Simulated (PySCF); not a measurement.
C4H12NSi, charge +1, singlet, geometry from GFN2-xTB (a state made from the parent by changing its charge); DF-TPSS/pcseg-0 run with PySCF.

Here is a job for PySCF.
```python
from pyscf import gto, scf, dft

mol = gto.M(
    atom='''
C    -1.850540   -1.496948    0.539624
C    -1.366552   -0.605599   -0.595255
N    -0.096049    0.065395   -0.262686
Si   -0.101975    1.584728    0.440950
C     1.075539   -0.765668   -0.546331
C     2.387721   -0.150350   -0.105307
H    -2.020823   -0.913171    1.441143
H    -1.134701   -2.282188    0.764237
H    -2.786238   -1.968205    0.253283
H    -2.128444    0.144315   -0.818270
H    -1.205618   -1.199622   -1.496558
H    -1.426099    2.165918    0.549868
H     1.109451    2.230619    0.893606
H     0.937040   -1.728986   -0.048578
H     1.099680   -0.948156   -1.625389
H     3.198662   -0.830377   -0.354111
H     2.574548    0.789625   -0.621618
H     2.405524    0.007660    0.971497
''',
    basis='pcseg-0',
    charge=1,
    spin=0,
    verbose=5,
)

mf = dft.RKS(mol)
mf.xc = 'tpss'
mf = mf.density_fit(auxbasis='def2-universal-jkfit')
mf.kernel()
```

What the program printed (banner, timings and long lists left out):

```
PySCF version 2.14.0

[INPUT] verbose = 5
[INPUT] max_memory = 4000
[INPUT] num. atoms = 18
[INPUT] num. electrons = 56
[INPUT] charge = 1
[INPUT] spin (= nelec alpha-beta = 2S) = 0
[INPUT] symmetry False subgroup None
[INPUT] Mole.unit = angstrom
[INPUT] Symbol           X                Y                Z      unit          X                Y                Z       unit  Magmom
[...]
[INPUT] ---------------- BASIS SET ----------------
[INPUT] l, kappa, [nprim/nctr], expnt,             c_1 c_2 ...
[INPUT] H
[...]
                                0.660487           0.5    0
                                0.136687             0    1
[INPUT] N
[...]
                                98.61             0.143088    0    0
                                22.0574            0.5    0    0
                                5.82324           0.630731    0    0
                                0.637084             0    1    0
                                0.199637             0    0    1
[...]
                                1.28076            0.5    0
                                0.27895              0    1
[INPUT] C
[...]
                                71.19             0.144462    0    0
                                15.886             0.5    0    0
                                4.16469           0.628138    0    0
                                0.442581             0    1    0
                                0.142836             0    0    1
[...]
                                0.87986            0.5    0
                                0.192992             0    1
[INPUT] Si
[...]
                                1036.76           0.0430578    0    0    0
                                235.605           0.193401    0    0    0
                                65.7222            0.5    0    0    0
                                20.5033           0.454881    0    0    0
                                2.99923              0  0.5    0    0
                                1.07285              0 0.274557    0    0
                                0.226898             0    0    1    0
                                0.0835968            0    0    0    1
[...]
                                21.9339           0.17145    0    0
                                6.49656           0.455919    0    0
                                2.00737            0.5    0    0
                                0.4809               0    1    0
                                0.120188             0    0    1

nuclear repulsion = 313.873756308966
number of shells = 24
number of NR pGTOs = 138
number of NR cGTOs = 82
basis = pcseg-0
ecp = {}

******** <class 'pyscf.df.df_jk.DFRKS'> ********
method = DFRKS
initial guess = minao
damping factor = 0
level_shift factor = 0
DIIS = <class 'pyscf.scf.diis.CDIIS'>
diis_start_cycle = 1
diis_space = 8
diis_damp = 0
SCF conv_tol = 1e-09
SCF conv_tol_grad = None
SCF max_cycles = 50
direct_scf = False
XC library pyscf.dft.libxc version 7.1.2
    S. Lehtola, C. Steigemann, M. J. T. Oliveira, and M. A. L. Marques,  SoftwareX 7, 1–5 (2018)
XC functionals = tpss
    J. Tao, J. P. Perdew, V. N. Staroverov, and G. E. Scuseria,  Phys. Rev. Lett. 91, 146401 (2003)
    J. P. Perdew, J. Tao, V. N. Staroverov, and G. E. Scuseria,  J. Chem. Phys. 120, 6898 (2004)
    J. Tao, J. P. Perdew, V. N. Staroverov, and G. E. Scuseria,  Phys. Rev. Lett. 91, 146401 (2003)
    J. P. Perdew, J. Tao, V. N. Staroverov, and G. E. Scuseria,  J. Chem. Phys. 120, 6898 (2004)
radial grids:
    Treutler-Ahlrichs [JCP 102, 346 (1995); DOI:10.1063/1.469408] (M4) radial grids

becke partition: Becke, JCP 88, 2547 (1988); DOI:10.1063/1.454033
pruning grids: <function nwchem_prune>
grids dens level: 3
symmetrized grids: False
atomic radii adjust function: <function treutler_atomic_radii_adjust>
small_rho_cutoff = 0
Set gradient conv threshold to 3.16228e-05
Initial guess from minao.
[...]
  4.75235934e-01  5.10726974e-01  5.21015323e-01  5.32425035e-01
  5.45690618e-01  5.49733092e-01  5.95464056e-01  6.08151738e-01
  6.19179942e-01  6.53271885e-01  6.68510623e-01  6.77131075e-01
  6.80862139e-01  6.86613671e-01  6.94683512e-01  7.23723938e-01
  7.40654414e-01  7.55066138e-01  7.67703177e-01  7.81776225e-01
  7.95588491e-01  8.16646716e-01  8.51989332e-01  8.92431229e-01
  9.53907960e-01  1.07615546e+00  1.11356727e+00  1.15259608e+00
  1.39553777e+00  1.46502517e+00]
nelec by numeric integration = 56.00001637279152
E1 = -1298.3757179977315  E2 = 481.7165966603241  Ecoul = 535.3867390711333  Exc = -53.670142410809206
cycle= 9 E= -502.785365028442  delta_E= -1.43e-08  |g|= 4.63e-05  |ddm|= 0.000259
[...]
  mo_energy =
[-6.59007370e+01 -1.43666526e+01 -1.02168077e+01 -1.02154466e+01
 -1.01581839e+01 -1.01493142e+01 -5.30074997e+00 -3.75946791e+00
 -3.75653961e+00 -3.75460291e+00 -1.07408259e+00 -9.03507001e-01
 -8.52111294e-01 -7.78732429e-01 -7.52341415e-01 -6.80667309e-01
 -6.42077660e-01 -6.27104039e-01 -6.12285964e-01 -5.69079458e-01
 -5.57071852e-01 -5.46008247e-01 -5.22995634e-01 -5.06447594e-01
 -4.99938411e-01 -4.97924827e-01 -4.81235306e-01 -4.37556344e-01
 -2.99315799e-01 -1.85224197e-01 -1.56569359e-01 -1.07166750e-01
 -8.74990981e-02 -6.23167923e-02 -6.10437184e-02 -4.73242216e-02
 -2.04341721e-02 -1.22455847e-02 -7.99970648e-03  3.26299773e-03
  8.91128285e-03  1.98935841e-02  3.85934145e-02  4.57029581e-02
  6.23615150e-02  6.79987911e-02  8.21544006e-02  3.25853392e-01
  3.70348081e-01  3.77451283e-01  4.13309100e-01  4.27547434e-01
  4.75236511e-01  5.10726419e-01  5.21015360e-01  5.32424741e-01
  5.45689605e-01  5.49733238e-01  5.95460949e-01  6.08152444e-01
  6.19179834e-01  6.53270549e-01  6.68510069e-01  6.77129891e-01
  6.80859590e-01  6.86612350e-01  6.94681181e-01  7.23723421e-01
  7.40653708e-01  7.55065232e-01  7.67701869e-01  7.81774516e-01
  7.95587583e-01  8.16645652e-01  8.51988855e-01  8.92431015e-01
  9.53908004e-01  1.07615493e+00  1.11356599e+00  1.15259197e+00
  1.39553720e+00  1.46502338e+00]
nelec by numeric integration = 56.00001637281538
E1 = -1298.3758054558903  E2 = 481.716684117711  Ecoul = 535.3868382909956  Exc = -53.67015417328458
cycle= 10 E= -502.785365029214  delta_E= -7.72e-10  |g|= 8.62e-06  |ddm|= 7.77e-05
[...]
  mo_energy =
[-6.59007368e+01 -1.43666522e+01 -1.02168143e+01 -1.02154402e+01
 -1.01581825e+01 -1.01493127e+01 -5.30075053e+00 -3.75946843e+00
 -3.75654008e+00 -3.75460340e+00 -1.07408299e+00 -9.03507088e-01
 -8.52110771e-01 -7.78733031e-01 -7.52340509e-01 -6.80667638e-01
 -6.42077792e-01 -6.27104244e-01 -6.12286479e-01 -5.69078760e-01
 -5.57072128e-01 -5.46007654e-01 -5.22995030e-01 -5.06447829e-01
 -4.99938044e-01 -4.97924632e-01 -4.81234389e-01 -4.37556546e-01
 -2.99316104e-01 -1.85224548e-01 -1.56569604e-01 -1.07167195e-01
 -8.74993002e-02 -6.23168826e-02 -6.10436125e-02 -4.73243854e-02
 -2.04339821e-02 -1.22450913e-02 -7.99933474e-03  3.26310666e-03
  8.91185021e-03  1.98936616e-02  3.85937384e-02  4.57025217e-02
  6.23615417e-02  6.79982713e-02  8.21550533e-02  3.25853237e-01
  3.70347481e-01  3.77450671e-01  4.13309296e-01  4.27547286e-01
  4.75236589e-01  5.10725924e-01  5.21015665e-01  5.32424879e-01
  5.45689972e-01  5.49733195e-01  5.95461297e-01  6.08152173e-01
  6.19180202e-01  6.53271097e-01  6.68510899e-01  6.77130295e-01
  6.80860034e-01  6.86611228e-01  6.94682232e-01  7.23723451e-01
  7.40653785e-01  7.55065347e-01  7.67702149e-01  7.81775146e-01
  7.95587616e-01  8.16645774e-01  8.51989052e-01  8.92431134e-01
  9.53908287e-01  1.07615451e+00  1.11356573e+00  1.15259222e+00
  1.39553703e+00  1.46502296e+00]
nelec by numeric integration = 56.00001637296987
E1 = -1298.3758016376053  E2 = 481.7166802994437  Ecoul = 535.3868320291591  Exc = -53.67015172971541
Extra cycle  E= -502.785365029196  delta_E= 1.76e-11  |g|= 1.13e-05  |ddm|= 2.31e-05
converged SCF energy = -502.785365029196
```
